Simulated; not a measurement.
System: methylaminoboronic acid, CH$_{6}$BNO$_{2}$, charge 0, multiplicity 1. SMILES: CNB(O)O

Atoms: C1, N2, B3, O4, O5, H6, H7, H8, H9, H10, H11. Bonds: C1-N2, C1-H6, C1-H7, C1-H8, N2-B3, N2-H9, B3-O4, B3-O5, O4-H10, O5-H11.

Optimised bond lengths (Å) and angles (degrees) at several levels: HF/def2-TZVP with the program; SVWN5/def2-TZVP with the program; PBE/def2-TZVP with the program; r2SCAN/def2-TZVP with the program; B3LYP-D3(BJ)/def2-TZVP with the program; PBE0/def2-TZVP with the program; wB97X-V/def2-TZVP with the program.

| coordinate | HF/def2-TZVP | SVWN5/def2-TZVP | PBE/def2-TZVP | r2SCAN/def2-TZVP | B3LYP-D3(BJ)/def2-TZVP | PBE0/def2-TZVP | wB97X-V/def2-TZVP |
|---|---|---|---|---|---|---|---|
| C1-N2 | 1.444 | 1.432 | 1.452 | 1.449 | 1.451 | 1.442 | 1.452 |
| C1-H6 | 1.083 | 1.103 | 1.100 | 1.092 | 1.091 | 1.092 | 1.093 |
| C1-H7 | 1.087 | 1.108 | 1.105 | 1.098 | 1.096 | 1.097 | 1.098 |
| C1-H8 | 1.084 | 1.105 | 1.101 | 1.094 | 1.093 | 1.094 | 1.095 |
| N2-B3 | 1.419 | 1.417 | 1.431 | 1.424 | 1.423 | 1.421 | 1.426 |
| N2-H9 | 0.992 | 1.016 | 1.014 | 1.007 | 1.006 | 1.005 | 1.006 |
| B3-O4 | 1.364 | 1.369 | 1.386 | 1.377 | 1.377 | 1.373 | 1.379 |
| B3-O5 | 1.361 | 1.367 | 1.384 | 1.375 | 1.375 | 1.371 | 1.377 |
| N2-C1-H6 | 110.3 | 111.5 | 110.9 | 110.6 | 110.6 | 110.8 | 110.4 |
| N2-C1-H7 | 112.9 | 113.9 | 113.5 | 113.3 | 113.2 | 113.4 | 113.0 |
| N2-C1-H8 | 110.8 | 110.2 | 110.3 | 110.3 | 110.4 | 110.5 | 110.6 |
| H6-C1-H7 | 107.8 | 107.6 | 107.8 | 107.8 | 107.9 | 107.7 | 107.9 |
| H6-C1-H8 | 106.6 | 105.6 | 106.2 | 106.4 | 106.5 | 106.1 | 106.5 |
